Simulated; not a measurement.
**CH2FGeSi+: where a starting geometry ends**

The starting geometry of this gas-phase singlet was optimised with GFN2-xTB.

```xyz
6

C    -0.0454   -0.7785   -0.2826
F     0.0147    2.0592   -0.8595
Ge    1.3510    0.9179   -0.5386
Si   -1.5213   -0.0572    0.5293
H    -0.2298   -1.0923   -1.3171
H     0.4583   -1.5882    0.2520
```

Task: Predict what becomes of its bonds when it is optimised with B3LYP-D3(BJ)/def2-SVP.

Result: A new bond forms, giving a structure with F2 bridging Ge3 and Si4, given below by its coordinates. Distances that change by over a tenth: C1–Ge3 (2.21 → 1.98 Å), F2–Ge3 (1.79 → 2.10 Å). Contacts that close: F2–Si4 (2.96 → 1.81 Å).

The energy falls by 0.65 eV over 15 steps:

| step | E − E(last) (eV) |
| --- | --- |
| 1 | 0.645 |
| 3 | 0.547 |
| 4 | 0.490 |
| 6 | 0.147 |
| 7 | 0.052 |
| 9 | 0.005 |
| 10 | 0.001 |
| 12 | 0.000 |
| 13 | 0.000 |
| 15 | 0.000 |

Final geometry (Å):

```yaml
atoms:
  - { symbol: C, position_ang: [0.1332, -0.7031, -0.2627] }
  - { symbol: F, position_ang: [-0.4349, 1.6700, -0.5684] }
  - { symbol: Ge, position_ang: [1.4484, 0.7342, -0.6312] }
  - { symbol: Si, position_ang: [-1.3536, 0.3723, 0.2901] }
  - { symbol: H, position_ang: [-0.1881, -0.9809, -1.2992] }
  - { symbol: H, position_ang: [0.4224, -1.6315, 0.2547] }
```

Frequencies at the end are all real (lowest 156 cm⁻¹). Run with an electronic-structure code, 89 s on 2 threads of Intel(R) Xeon(R) Processor @ 2.50GHz (Skylake/Cascade Lake) (shared host).
